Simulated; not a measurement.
A set of 12 reactions (group exchange), with CCSD(T)/CBS values in kJ/mol:

| reaction | ΔE |
| --- | --- |
| `C[Te]C` + `BC` → `CB[Te]C` + CH₄ | -123.8 |
| `[SiH3][SnH3]` + `C#CO[CH2][AlH][CH3]` → `[CH3][AlH][SiH2][SnH3]` + `C#COC` | 1.1 |
| `CC[O][GeH3]` + `C=CCCl` → `Cl[CH2][GeH3]` + `C=COCC` | 57.2 |
| `C#CCNCO` + `BBC` → `C#CBBC` + `CNCO` | -75.4 |
| `CNC=O` + `FC(F)Cl` → `CC(F)(F)Cl` + `NC=O` | -52.0 |
| `C[O][SnH]([CH3])[NH2]` + `CF` → `CCF` + `C[O][SnH2][NH2]` | 23.1 |
| `C[SiH2]C(O)(F)F` + `C=C[SiH3]` → `C[SiH2]/C=C/[SiH3]` + `OC(F)F` | -26.9 |
| `[SeH][SiH2][TeH]` + `COC` → `COC[SeH]` + `[SiH3][TeH]` | 99.5 |
| `C=[CH][AlH][CH3]` + `CCC(Cl)CCl` → `C=[CH][Al]([CH3])[CH3]` + `CC(Cl)CCl` | -43.0 |
| `[SiH3][SnH3]` + `CC[SiH3]` → `[SiH3]CC[SiH3]` + `[SnH4]` | 40.0 |
| `N=C(O)[SiH](N)O` + `FBr` → `N[SiH](O)F` + `N=C(O)Br` | -331.5 |
| `N[SiH2]C(O)(F)F` + `[SiH3][SiH3]` → `N[SiH2][SiH2][SiH3]` + `OC(F)F` | -21.8 |

Calculated with an electronic-structure code (gas phase, PBE0-D4/def2-TZVP geometries, no zero-point term in ΔE). CCSD(T)/CBS is the MP2 limit (def2-TZVPP, def2-QZVPP) plus CCSD(T) − MP2 in def2-TZVPP, frozen cores. This one scheme is used for every species. Functionals use def2-TZVPP. B3LYP here is the variant with VWN-RPA as its local correlation; programs differ in this. def2 core potentials past Kr. For Br, Ge, Se, Sn, Te outer-core shells are correlated without core-valence functions, which leaves a few kJ/mol of doubt a bond. Scalar relativity is left out up to krypton. Each species was taken in one conformer, which may not be the lowest.

(1) Give the mean, mean absolute and largest difference (level minus CCSD(T)/CBS, kJ/mol) for: PBE-D4, PBE0-D4, B3LYP-D4, ωB97X-V, B2PLYP, PBE, PBE0, B3LYP, HF/def2-TZVPP, MP2/def2-TZVPP, SCS-MP2/def2-TZVPP, MP2/def2-QZVPP, SCS-MP2/def2-QZVPP, MP2/CBS(def2). (An estimate is asked.)

The largest T1 diagnostic in the set is 0.016, for `NC=O` (customary mark 0.02).

CCSD(T)/CBS is a level of theory with its own doubt, and the functionals carry their triple-zeta basis error, so these figures describe this set and don't rank the functionals.

Answers

(1) The calculation gave: 
| level | mean | mean absolute | largest |
| --- | --- | --- | --- |
| PBE-D4 | -1.1 | 7.4 | 26.1 |
| PBE0-D4 | -2.2 | 4.5 | -11.2 |
| B3LYP-D4 | 0.4 | 4.2 | 16.4 |
| ωB97X-V | 1.3 | 5.0 | 12.4 |
| B2PLYP | -0.8 | 2.7 | -5.4 |
| PBE | -1.6 | 7.9 | 23.0 |
| PBE0 | -2.5 | 4.9 | -10.1 |
| B3LYP | -0.3 | 5.7 | 11.9 |
| HF/def2-TZVPP | -1.2 | 9.1 | -20.8 |
| MP2/def2-TZVPP | -2.2 | 4.4 | -19.8 |
| SCS-MP2/def2-TZVPP | -0.1 | 4.1 | -8.2 |
| MP2/def2-QZVPP | -1.3 | 4.0 | -18.8 |
| SCS-MP2/def2-QZVPP | 0.6 | 3.2 | -7.2 |
| MP2/CBS(def2) | -0.9 | 4.1 | -19.5 |

Wall-clock times of runs on species here (2 to 15 atoms): PBE-D4/def2-TZVPP single point (46 runs), 0.3 to 40 s each on 2 to 4 threads, plus one NVIDIA H100 GPU for 2 of the runs; wB97X-V/def2-TZVPP single point (46 runs), 0.75 to 27 s each on 2 to 4 threads, plus one NVIDIA H100 GPU for 2 of the runs; PBE0-D4/def2-TZVP relaxation (46 runs), 0.85 s to 2 min each on 2 to 4 threads, plus one NVIDIA H100 GPU for 2 of the runs; CCSD(T)/def2-TZVPP single point (46 runs), 0.55 s to 17 min each on 2 to 4 threads, plus one NVIDIA H100 GPU for 3 of the runs. They ran on various AMD EPYC, Arm Neoverse and Intel Xeon processors (where recorded). Some hosts and some GPUs were shared with other jobs. The program was a development build.
